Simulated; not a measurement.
Results of a calculation; reference values are marked as such.
No97+, 5 electrons, occupied as [He] 2s2 2p1. Level of theory: Dirac Kohn-Sham, BLYP, spin-unpolarised, spherical densities, finite nucleus; open shells fill j = l - 1/2 first; Fermi nuclear charge, rms radius 5.9 fm (estimated from 0.836 A^(1/3) + 0.57 fm) (a radial shooting solver on a logarithmic mesh with Libxc functionals).

Radial electron density D(r) = 4 pi r^2 rho(r):

r (bohr)   D(r) (e/bohr)
0.0007122          25.86
0.000784           29.08
0.000863           32.62
0.0009424          36.19
0.001037           40.45
0.001133           44.70
0.001247           49.73
0.001373           55.18
0.001499           60.55
0.00165            66.80
0.001802           72.89
0.001983           79.89
0.002183           87.21
0.002384           94.15
0.002624           101.9
0.002865           109.0
0.003154           116.8
0.003472           124.3
0.003791           130.8
0.004173           137.4
0.004557           142.7
0.005016           147.4
0.005521           150.8
0.006029           152.6
0.006637           152.9
0.007247           151.5
0.007978           148.2
0.008781           142.9
0.009589           136.4
0.01056            127.8
0.01162            118.1
0.01269            108.5
0.01397            98.03
0.01525            88.82
0.01679            79.86
0.01848            72.55
0.02018            67.64
0.02221            64.34
0.02426            63.09
0.0267             63.25
0.02939            64.29
0.03209            65.28
0.03533            65.54
0.03858            64.37
0.04246            61.10
0.04674            55.62
0.05104            48.91
0.05618            40.36
0.06135            32.12
0.06753            23.53
0.07434            16.05
0.08118            10.56
0.08936            6.172
0.09758            3.479
0.1074             1.691
0.1182            0.7371
0.1291            0.3100
0.1421            0.1064
0.1552           0.03525
0.1708          0.009144

D(r) has 2 maxima, at r = 0.00643, 0.0345 bohr, and minima at 0.0250 bohr, inside which lie 2.44 electrons.

Run time: the run behind this took 0.03 s of wall time on one thread (processor not recorded).
